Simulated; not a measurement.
All-electron atom: U LXXXIX in [He] 2s2 (the NIST ground configuration).

Method: Dirac Kohn-Sham, relativistic LDA (MacDonald-Vosko exchange, VWN5 correlation), spin-unpolarised, spherical densities, finite nucleus; Fermi nuclear charge, rms radius 5.8571 fm; computed with a radial shooting solver on a logarithmic mesh with Libxc functionals.

Energy parts (eV):
total: -326307.53
kinetic: 439480.86
electron-nucleus: -771935.33
Hartree: 7388.75
exchange-correlation: -1241.81

Orbitals (lengths in bohr, moments of r in powers of bohr; <r^-3> diverges for s and p1/2):
orbital,occ.,eigenvalue (eV),<r^-3>,small-component weight
1s1/2,2,-127317.1,-,1.27e-01
2s1/2,2,-32171.54,-,3.20e-02

The highest occupied level is 2s1/2 at -32172 eV. The density falls to 0.001 e/bohr^3 at r = 0.23 bohr. For comparison, the ionisation energy in NIST's Atomic Spectra Database is 32400 eV (theoretical). In exact Kohn-Sham theory the highest level is minus the ionisation energy; the functional's error, spin-orbit coupling or QED terms that a run lacks, the filling of open shells and the uncertainty of a tabulated value can all part the two.

Cost: the run behind this took 0.02 s (wall time) on one thread (processor not recorded).
